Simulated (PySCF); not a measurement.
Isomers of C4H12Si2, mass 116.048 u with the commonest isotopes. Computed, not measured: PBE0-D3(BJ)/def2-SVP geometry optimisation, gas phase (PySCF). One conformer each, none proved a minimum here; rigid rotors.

Question: Order these by dipole moment, smallest first.
A. `[CH3:1][CH2:2][SiH2:3]/[CH:4]=[CH:5]\[SiH3:6]` with C1–C2–Si3–C4 62°, C2–Si3–C4–C5 -85°
B. `[CH2:1]=[C:2]([CH3:3])[SiH2:4][CH2:5][SiH3:6]` with C1–C2–Si4–C5 119°, C2–Si4–C5–Si6 -178°
C. `[CH3:1][Si@@H:2]1[CH2:3][CH2:4][CH2:5][SiH2:6]1` with C1–Si2–C3–C4 -147°, Si2–C3–C4–C5 52°, C3–C4–C5–Si6 -52°, C4–C5–Si6–Si2 27°
D. `[SiH3:1][CH2:2][SiH2:3][CH:4]1[CH2:5][CH2:6]1` with Si1–C2–Si3–C4 -178°, C2–Si3–C4–C5 83°

Answer: A (0.90 D), C (1.06 D), B (1.42 D), D (1.57 D).

Question: Order these by out-of-plane moment Σ m c² = (Ia + Ib − Ic)/2, largest first.
A. `[CH3:1][CH2:2][SiH2:3]/[CH:4]=[CH:5]\[SiH3:6]` with C1–C2–Si3–C4 62°, C2–Si3–C4–C5 -85°
B. `[SiH3:1][CH2:2][SiH2:3][CH:4]1[CH2:5][CH2:6]1` with Si1–C2–Si3–C4 -178°, C2–Si3–C4–C5 83°
C. `[CH2:1]=[C:2]([CH3:3])[SiH2:4][CH2:5][SiH3:6]` with C1–C2–Si4–C5 119°, C2–Si4–C5–Si6 -178°
D. `[CH3:1][Si@@H:2]1[CH2:3][CH2:4][CH2:5][SiH2:6]1` with C1–Si2–C3–C4 -147°, Si2–C3–C4–C5 52°, C3–C4–C5–Si6 -52°, C4–C5–Si6–Si2 27°
E. `[CH3:1][SiH2:2][SiH2:3][CH:4]1[CH2:5][CH2:6]1` with C1–Si2–Si3–C4 77°, Si2–Si3–C4–C5 42°
F. `[CH3:1][CH2:2][SiH:3]1[CH2:4][SiH2:5][CH2:6]1` with C1–C2–Si3–C4 -67°

Answer: E (46.83 u·Å²), A (38.31 u·Å²), F (32.27 u·Å²), D (28.45 u·Å²), C (25.97 u·Å²), B (21.47 u·Å²).

Question: Order these by rotational constant C, largest first.
A. `[CH2:1]=[C:2]([CH3:3])[SiH2:4][CH2:5][SiH3:6]` with C1–C2–Si4–C5 119°, C2–Si4–C5–Si6 -178°
B. `[CH3:1][CH2:2][SiH2:3]/[CH:4]=[CH:5]\[SiH3:6]` with C1–C2–Si3–C4 62°, C2–Si3–C4–C5 -85°
C. `[CH3:1][SiH2:2][SiH2:3][CH:4]1[CH2:5][CH2:6]1` with C1–Si2–Si3–C4 77°, Si2–Si3–C4–C5 42°
D. `[SiH3:1][CH2:2][SiH2:3][CH:4]1[CH2:5][CH2:6]1` with Si1–C2–Si3–C4 -178°, C2–Si3–C4–C5 83°
E. `[CH3:1][Si@@H:2]1[CH2:3][CH2:4][CH2:5][SiH2:6]1` with C1–Si2–C3–C4 -147°, Si2–C3–C4–C5 52°, C3–C4–C5–Si6 -52°, C4–C5–Si6–Si2 27°

Answer: E (1324 MHz), C (1162 MHz), B (1078 MHz), A (847.3 MHz), D (811.4 MHz).

```tsv
SMILES	point group	Ia (u·Å²)	Ib (u·Å²)	Ic (u·Å²)	κ	μa (D)	μb (D)	μc (D)
C[Si@@H]1CCC[SiH2]1	C1	162.92	275.71	381.72	-0.43	0.23	0.79	0.67
[SiH3]C[SiH2]C1CC1	C1	66.95	598.85	622.85	-0.99	1.10	0.94	0.62
C[SiH2][SiH2]C1CC1	C1	158.11	370.53	434.97	-0.80	0.44	0.97	0.44
CC[SiH2]/C=C\[SiH3]	C1	173.43	372.20	469.00	-0.69	0.41	0.11	0.80
CC[SiH]1C[SiH2]C1	C1	107.61	385.03	428.11	-0.92	0.75	0.14	0.27
C=C(C)[SiH2]C[SiH3]	C1	93.77	554.62	596.44	-0.97	0.92	0.88	0.64
```

Time and hardware: 6 timed runs behind this (PBE0-D3(BJ)/def2-SVP geometry optimisation; inputs of 18 atoms) needed 37 s to 3.1 min of wall time each (median 50 s), on one thread of Intel Xeon Platinum 8559C (where recorded). Some hosts were shared with other jobs, which can slow a run.
